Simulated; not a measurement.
Reactions of C$_{2}$H$_{9}$B$_{2}$N, SMILES `CB(C)BN`.

Gas-phase electronic energies from the program, PBE0-D4/def2-TZVP geometries. CCSD(T)/CBS is the MP2 limit (def2-TZVPP, def2-QZVPP) plus CCSD(T) − MP2 in def2-TZVPP, frozen cores. This one scheme is used for every species. DFT in def2-TZVPP. For Ga, Ge, Se outer-core shells are correlated without core-valence functions, which leaves a few kJ/mol of doubt a bond. Scalar relativity is left out up to krypton. Each species was taken in one conformer, which may not be the lowest.

| reaction | ωB97X-V (eV) | CCSD(T)/CBS(def2) (eV) |
| --- | --- | --- |
| `CB(C)BN` + `[AlH2][NH][AlH2]` → `CBBN` + `C[N]([AlH2])[AlH2]` | 1.05 | 1.09 |
| `CB(C)BN` + `F[SiH3]` → `BN` + `CB(C)[SiH2]F` | -0.11 | -0.10 |
| `CB(C)BN` + H₂ → `BB(C)C` + NH₃ | 1.12 | 1.13 |
| `CB(C)BN` → `BN(B)CC` | -0.08 | -0.10 |
| `CB(C)BN` + HCl → `CB(C)Cl` + `BN` | -1.40 | -1.40 |
| `CB(C)BN` + `[SiH3][GaH][Cl]` → `C[SiH2][GaH][Cl]` + `CBBN` | 0.10 | 0.10 |
| `CB(C)BN` + `[GeH3][S][GeH3]` → `NB[S][GeH3]` + `C[B](C)[GeH3]` | -0.40 | -0.43 |
| `CB(C)BN` + `[SiH3][SeH]` → `NB[Se][SiH3]` + `CBC` | -0.88 | -0.94 |
| `CB(C)BN` + H₂ → `CBBN` + CH₄ | -0.24 | -0.21 |
| `CB(C)BN` + `C=C=N` → `C=C=NB(C)C` + `BN` | -1.48 | -1.53 |

Largest T1 diagnostic: 0.015, for `C=C=N`.

Wall times of runs on species here (2 to 14 atoms): PBE0-D4/def2-TZVPP single point (24 runs), 0.05 to 6 s each; PBE0-D4/def2-TZVP vibrational analysis (21 runs), 0.15 s to 4.2 min each. They ran on 2 to 4 threads of various AMD EPYC, Arm Neoverse and Intel Xeon processors (where recorded). Some hosts were shared with other jobs. The program was a development build.
